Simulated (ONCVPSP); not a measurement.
## PBE ONCV dataset for holmium, scalar-relativistic all-electron reference.

ONCVPSP 4.0.1 was run on this input:

```
# ATOM AND REFERENCE CONFIGURATION
# atsym  z   nc   nv     iexc    psfile
  Ho 67.00   10    4        4      upf
#
#   n    l    f
    1    0    2.00
    2    0    2.00
    2    1    6.00
    3    0    2.00
    3    1    6.00
    3    2   10.00
    4    0    2.00
    4    1    6.00
    4    2   10.00
    4    3   10.00
    5    0    2.00
    5    1    6.00
    5    2    2.00
    6    0    1.00
#
# PSEUDOPOTENTIAL AND OPTIMIZATION
# lmax
    2
#
#   l,   rc,      ep,       ncon, nbas, qcut
    0    2.00    0.00    3    6    7.00
    1    1.65    0.00    4    8    5.40
    2    3.60    0.00    3    8    4.40
#
# LOCAL POTENTIAL
# lloc, lpopt,  rc(5),   dvloc0
    4    3    1.15    0.00
#
# VANDERBILT-KLEINMAN-BYLANDER PROJECTORs
# l, nproj, debl
    0    3    2.30
    1    2    2.30
    2    2    2.60
#
# MODEL CORE CHARGE
# icmod, fcfact, rcfact
    0    0.00    0.00
#
# LOG DERIVATIVE ANALYSIS
# epsh1, epsh2, depsh
   -3.00    5.00    0.02
#
# OUTPUT GRID
# rlmax, drl
    6.00    0.01
#
# TEST CONFIGURATIONS
# ncnf
    4
# nvcnf
#   n    l    f
    4
    5    0    2.00
    5    1    6.00
    5    2    1.00
    6    0    2.00
#
    4
    5    0    2.00
    5    1    6.00
    5    2    1.00
    6    0    1.00
#
    4
    5    0    2.00
    5    1    6.00
    5    2    1.00
    6    0    0.00
#
    4
    5    0    2.00
    5    1    6.00
    5    2    0.00
    6    0    0.00
#
```

Command:

```bash
oncvpsp.x < Ho.dat > Ho.out
```

Resulting log (shortened: citation, most of the input echo, consistency checks and plot data are left out):

```
ONCVPSP  (Optimized Norm-Conservinng Vanderbilt PSeudopotential)
scalar-relativistic version 4.0.1

#   n    l    f        energy (Ha)
    1    0    2.00    -2.0398228E+03
    2    0    2.00    -3.4137143E+02
    2    1    6.00    -3.0241953E+02
    3    0    2.00    -7.6439573E+01
    3    1    6.00    -6.4538995E+01
    3    2   10.00    -4.9448401E+01
    4    0    2.00    -1.5282626E+01
    4    1    6.00    -1.1362040E+01
    4    2   10.00    -6.0672844E+00
    4    3   10.00    -2.9846230E-01
    5    0    2.00    -1.9526226E+00
    5    1    6.00    -1.0274175E+00
    5    2    2.00    -5.7422979E-02
    6    0    1.00    -1.4596554E-01

Reference configufation results
  iterations    31
  all-electron total energy (Ha)   -1.26160946D+04

Begin loop to  construct optimized pseudo wave functions
and semi-local pseudopoentials for all angular momenta

   Wellstate for l =  0  n =  7
     eigenvalue =   2.1540
     asymptotic potential =   2.6540
     half-point radius =  3.1437

Calculating optimized projector #   1

 for l=   0

    Fraction of norm inside rc  0.945287
    Optimizing pswf for qcut=   6.99 a_B^-1,  ecut=  24.43 Ha
    Residual kinetic energy error=  2.38D-07 Ha

    Energy error per electron        Cutoff
         Ha          eV             Ha
         0.01000     0.27211       11.85
         0.00100     0.02721       15.68
         0.00010     0.00272       18.66
         0.00001     0.00027       21.13

Calculating optimized projector #   2

 for l=   0

    Fraction of norm inside rc  0.050298
    Optimizing pswf for qcut=   6.99 a_B^-1,  ecut=  24.43 Ha
    Residual kinetic energy error=  7.19D-08 Ha

    Energy error per electron        Cutoff
         Ha          eV             Ha
         0.01000     0.27211        8.15
         0.00100     0.02721       13.29
         0.00010     0.00272       16.97
         0.00001     0.00027       19.79

Calculating optimized projector #   3

 for l=   0

    Fraction of norm inside rc  0.191422
    Optimizing pswf for qcut=   6.99 a_B^-1,  ecut=  24.43 Ha
    Residual kinetic energy error=  3.39D-06 Ha

    Energy error per electron        Cutoff
         Ha          eV             Ha
         0.01000     0.27211       13.44
         0.00100     0.02721       18.15
         0.00010     0.00272       21.13
         0.00001     0.00027       23.35

   Wellstate for l =  1  n =  7
     eigenvalue =   1.2726
     asymptotic potential =   1.7726
     half-point radius =  4.3555

Calculating optimized projector #   1

 for l=   1

    Fraction of norm inside rc  0.671849
    Optimizing pswf for qcut=   5.41 a_B^-1,  ecut=  14.62 Ha
    Residual kinetic energy error=  1.40D-03 Ha

    Energy error per electron        Cutoff
         Ha          eV             Ha
         0.01000     0.27211        6.10
         0.00100     0.02721       16.77
         0.00010     0.00272       68.34
         0.00001     0.00027       81.35

Calculating optimized projector #   2

 for l=   1

    Fraction of norm inside rc  0.066771
    Optimizing pswf for qcut=   5.41 a_B^-1,  ecut=  14.62 Ha
    Residual kinetic energy error=  1.14D-03 Ha

    Energy error per electron        Cutoff
         Ha          eV             Ha
         0.01000     0.27211        5.94
         0.00100     0.02721       14.92
         0.00010     0.00272       31.95
         0.00001     0.00027       75.89

   Wellstate for l =  2  n =  9
     eigenvalue =   2.5426
     asymptotic potential =   3.0426
     half-point radius =  6.3450

Calculating optimized projector #   1

 for l=   2

    Fraction of norm inside rc  0.698316
    Optimizing pswf for qcut=   4.40 a_B^-1,  ecut=   9.68 Ha
    Residual kinetic energy error=  8.63D-08 Ha

    Energy error per electron        Cutoff
         Ha          eV             Ha
         0.01000     0.27211        4.56
         0.00100     0.02721        6.05
         0.00010     0.00272        7.13
         0.00001     0.00027        8.17

Calculating optimized projector #   2

 for l=   2

    Fraction of norm inside rc  0.193409
    Optimizing pswf for qcut=   4.40 a_B^-1,  ecut=   9.68 Ha
    Residual kinetic energy error=  3.73D-05 Ha

    Energy error per electron        Cutoff
         Ha          eV             Ha
         0.01000     0.27211        6.78
         0.00100     0.02721        8.31
         0.00010     0.00272        9.43
         0.00001     0.00027       15.47

Construct Vanderbilt / Kleinmman-Bylander projectors

B matrix Hermiticity error, ll=   0
   1   2    1.5716E-04
   1   3   -5.9908E-04
   2   3    1.1411E-04

  Orthonormal projector coefficients  1.4233E+01  3.0939E+00  2.7285E-01

B matrix Hermiticity error, ll=   1
   1   2   -2.4853E-04

  Orthonormal projector coefficients  8.9261E+00  1.8169E+00

B matrix Hermiticity error, ll=   2
   1   2   -8.6176E-05

  Orthonormal projector coefficients  4.3800E+00 -4.5387E-01

Pseudoatom total energy  -38.652827

Diagnostic tests using Vanderbilt-Kleinman-Bylander pseudopotentials
  1 or more projectors used as specified by nproj input data

   l    rcore       rmatch      e in        delta e   norm test  slope test

   0   2.0075895   2.0685442  -1.9526226   0.0000002   1.0001582   1.0001514
   0   2.0075895   2.0685442  -0.1459655   0.0000024   1.0000361   1.0000229
   0   2.0075895   2.0685442   2.1540345   0.0000484   1.0002607   1.0002607

   1   1.6578282   1.7081635  -1.0274175  -0.0000078   1.0001058   1.0001233
   1   1.6578282   1.7081635   1.2725825   0.0000096   1.0003913   1.0003913

   2   3.6080871   3.7176365  -0.0574230  -0.0000025   0.9999975   0.9999678
   2   3.6080871   3.7176365   2.5425770   0.0000988   0.9999939   0.9999939

 Testing for bound ghosts
   n   l    E NL Schr. Eq   E Basis Diag.   E Cutoff

   1   0       -1.952622       -1.952617     47.24
   2   0       -0.145963       -0.101609     47.24

   2   1       -1.027425       -1.027158    110.07

   3   2       -0.057425       -0.056794     26.45

 Testing for highly-localized positive-energy ghosts
       l    <radius>/rc     E Basis Diag.   E Cutoff

       0        0.193914        7.553825     47.24  WARNING - GHOST(+)

Test configuration 0

   n   l     f        eae           eps        diff
   1   0  2.0000-2039.82277901
   2   0  2.0000 -341.37143226
   2   1  6.0000 -302.41952527
   3   0  2.0000  -76.43957263
   3   1  6.0000  -64.53899482
   3   2 10.0000  -49.44840108
   4   0  2.0000  -15.28262593
   4   1  6.0000  -11.36204046
   4   2 10.0000   -6.06728438
   4   3 10.0000   -0.29846230
   5   0  2.0000   -1.95262257   -1.95262235    2.17D-07
   5   1  6.0000   -1.02741753   -1.02742529   -7.76D-06
   5   2  2.0000   -0.05742298   -0.05742545   -2.47D-06
   6   0  1.0000   -0.14596554   -0.14596313    2.42D-06

    Total energies and differences
      AE_ref= -1.26160946D+04  AE_tst= -1.26160946D+04  dif=  0.00D+00
      PS_ref= -3.86528268D+01  PS_tst= -3.86528268D+01  dif=  8.53D-14
      PSP excitation error= -8.53D-14

Test configuration 1

   n   l     f        eae           eps        diff
   1   0  2.0000-2039.86528117
   2   0  2.0000 -341.41635558
   2   1  6.0000 -302.46438253
   3   0  2.0000  -76.48355598
   3   1  6.0000  -64.58298468
   3   2 10.0000  -49.49264074
   4   0  2.0000  -15.32705834
   4   1  6.0000  -11.40669001
   4   2 10.0000   -6.11239206
   4   3 10.0000   -0.34388422
   5   0  2.0000   -1.99951044   -1.99801724    1.49D-03
   5   1  6.0000   -1.07066134   -1.06959446    1.07D-03
   5   2  1.0000   -0.08081909   -0.07979493    1.02D-03
   6   0  2.0000   -0.15941147   -0.15988596   -4.74D-04

    Total energies and differences
      AE_ref= -1.26160946D+04  AE_tst= -1.26161785D+04  dif= -8.39D-02
      PS_ref= -3.86528268D+01  PS_tst= -3.87374920D+01  dif= -8.47D-02
      PSP excitation error=  7.56D-04

Test configuration 2

   n   l     f        eae           eps        diff
   1   0  2.0000-2040.10609204
   2   0  2.0000 -341.65593297
   2   1  6.0000 -302.70403174
   3   0  2.0000  -76.72277173
   3   1  6.0000  -64.82220923
   3   2 10.0000  -49.73185279
   4   0  2.0000  -15.56638609
   4   1  6.0000  -11.64603746
   4   2 10.0000   -6.35171281
   4   3 10.0000   -0.58307992
   5   0  2.0000   -2.23896433   -2.24004399   -1.08D-03
   5   1  6.0000   -1.30995691   -1.31082482   -8.68D-04
   5   2  1.0000   -0.30123415   -0.30019182    1.04D-03
   6   0  1.0000   -0.35524289   -0.35544025   -1.97D-04

    Total energies and differences
      AE_ref= -1.26160946D+04  AE_tst= -1.26159234D+04  dif=  1.71D-01
      PS_ref= -3.86528268D+01  PS_tst= -3.84819480D+01  dif=  1.71D-01
      PSP excitation error=  3.22D-04

Test configuration 3

psatom: WARNING lschvkbb convergence error n,l,iter=   3   2   4
ea(ii),et,emin,emax -6.258928E-02 -6.884821E-02 -6.884821E-02 -6.884821E-02
run_config: WARNING for fully non-local PS atom, stg. 1
 WARNING no output for configuration 4

Test configuration 4

psatom: WARNING lschvkbb convergence error n,l,iter=   3   2   3
ea(ii),et,emin,emax -5.742545E-02 -6.316799E-02 -6.316799E-02 -6.316799E-02
run_config: WARNING for fully non-local PS atom, stg. 1
 WARNING no output for configuration 5
```

The run took about 6.6 s on one core of a shared server CPU.
